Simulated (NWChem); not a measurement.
|  | SMILES | formula | geometry optimised at |
|---|---|---|---|
| A | O1C(=O)N=C[SiH2]1 | C2H3NO2Si | PBE0/def2-SVP |
| B | N1[SiH2]OC(C=1)=O | C2H3NO2Si | PBE0/def2-SVP |
| C | O=C[Si@H]1N=CO1 | C2H3NO2Si | PBE0/def2-SVP |
| D | N(=C=O)[SiH2]C=O | C2H3NO2Si | PBE0/def2-SVP |

**Question.** Rank by dipole moment, lowest first, as NWChem gives it at B3LYP/def2-SVP. Flexible species stand in one conformer each, which need not be the lowest.

**Answer.** D (0.46 D), C (1.29 D), B (2.57 D), A (5.18 D)
